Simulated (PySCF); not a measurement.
Ac⁶⁸⁺: ionisation energy

Ac⁶⁸⁺ [Ar] 3d3 (4F) → Ac⁶⁹⁺ [Ar] 3d2 (3F), as a difference of total energies. Computed with PySCF 2.14 in an uncontracted even-tempered set (17 s from 21 bohr⁻², ratio 2.5; 13 p from 27 bohr⁻², ratio 2.5; 7 d from 27 bohr⁻², ratio 2.5; 4 f from 98 bohr⁻², ratio 2.7; 3 g from 150 bohr⁻², ratio 2.7), with scalar relativity by spin-free X2C-1e. Correlated levels: outer shells: [Ne] frozen; virtual orbitals above 40 to 60 times the deepest correlated orbital energy dropped. The calculations carry no spin-orbit coupling.

| method | ionisation energy (eV) |
| --- | --- |
| UHF | 8038.6 |
| LDA | 8036.0 |
| PBE | 8036.6 |
| PBE0 | 8037.5 |
| r2SCAN | 8039.7 |
| B2PLYP | 8038.2 |
| revPBE | 8036.6 |
| MP2 (outer shells) | 8038.7 |
| SCS-MP2 (outer shells) | 8038.3 |

Spin-orbit coupling is strong in these open shells (close to jj coupling). The scalar numbers leave it out and a first-order estimate fails, so it can dominate the gap to the real levels.

Breit and QED terms and the two-electron picture change are absent.

For comparison: 8120 ± 50 eV (theoretical estimate listed by NIST; NIST Atomic Spectra Database, ionization energies).
